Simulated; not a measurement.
Basis-set extrapolation for C₃H₉AlS₃, SMILES `C[S][Al]([S]C)[S]C` (PBE0-D4/def2-TZVP geometry, frozen core). Multiplicity 1, RHF reference.

```csv
,def2-TZVPP,def2-QZVPP
HF,-1553.575418,-1553.621173
MP2 correlation,-1.128252,-1.216149
CCSD(T) correlation,-1.267289,not run
```

Energies in hartree. Use E(X) = E(∞) + A·exp(−7.88·√X) for Hartree–Fock and E(X) = E(∞) + B·X^(−2.97) for correlation, with X = 3 and 4, and add CCSD(T) minus MP2 of the smaller set to the MP2 limit.

Problem. What is the CCSD(T) energy at the basis-set limit?

Solution. HF limit: -1553.621173 + (-0.045755) × 0.13774 = -1553.62748. MP2 limit: -1.216149 + (-0.087897) × 0.74074 = -1.28126. Higher-order term: -1.267289 − (-1.128252) = -0.13904. Total: -1555.04778 hartree, 5.58 eV below CCSD(T)/def2-TZVPP.

Wall time of a run on this molecule: PBE0-D4/def2-TZVP vibrational analysis, 2.4 min. It ran on one NVIDIA H100 GPU, with 2 threads of AMD EPYC 7R13. Shared host and GPU; development build.
